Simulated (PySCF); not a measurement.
## Computed data sheet: `CCN[SiH2][GeH3]`

Compound: C2H11GeNSi.
Atom-mapped SMILES: `[CH3:1][CH2:2][NH:3][SiH2:4][GeH3:5]` (hydrogens: H6, H7, H8 on C1; H9, H10 on C2; H11 on N3; H12, H13 on Si4; H14, H15, H16 on Ge5)

From PBE0-D3(BJ)/def2-SVP geometry optimisation, gas phase (PySCF):

```
Point group                  : C1
Rotational constants A, B, C : 4.165, 1.054, 0.929 GHz
```

**PBE0/def2-SVPD ground state and vertical TDDFT (core frozen in the response) (PySCF)**

```
Dipole moment                                                     : 1.55 D
HOMO energy                                                       : -6.76 eV
LUMO energy                                                       : 0.07 eV
HOMO–LUMO gap                                                     : 6.83 eV
Lowest singlet excitation                                         : 5.49 eV (226 nm, f = 0.003)
Strongest line among the 6 lowest singlet transitions             : S2 at 5.99 eV (207 nm, f = 0.043)
Static isotropic polarisability                                   : 96.8 au
Electronic spatial extent ⟨r²⟩ about the centre of nuclear charge : 1266 bohr²
```

Monoisotopic mass from the formula: 150.9873 u.

A dipole of 1.55 D is allowed in C1, and pure rotational transitions are dipole-allowed. S1 lies 1.34 eV below the HOMO–LUMO gap; its leading configuration is HOMO→LUMO, weight 0.98. No computed singlet falls in the visible range (750 to 380 nm, 1.65 to 3.26 eV); S1 lies 2.23 eV above its blue end. In atomic units the dipole is 0.61 e·bohr (1 au = 2.5417 D). The principal polarisabilities are 84.9, 96.0 and 109.4 au; their mean is the isotropic value.

The calculation is non-relativistic and has no spin–orbit coupling, an omission that weighs most on germanium.

The values belong to the conformer `[CH3:1][CH2:2][NH:3][SiH2:4][GeH3:5]`: C1–C2–N3–Si4 83°, C2–N3–Si4–Ge5 49°.

Wall time of the runs with 16 atoms in the input: TDDFT PBE0/def2-SVPD, 43 s; PBE0-D3(BJ)/def2-SVP geometry optimisation, 2 min. They ran on one thread (processor not recorded). The times give a sense of scale, and aren't a controlled comparison.
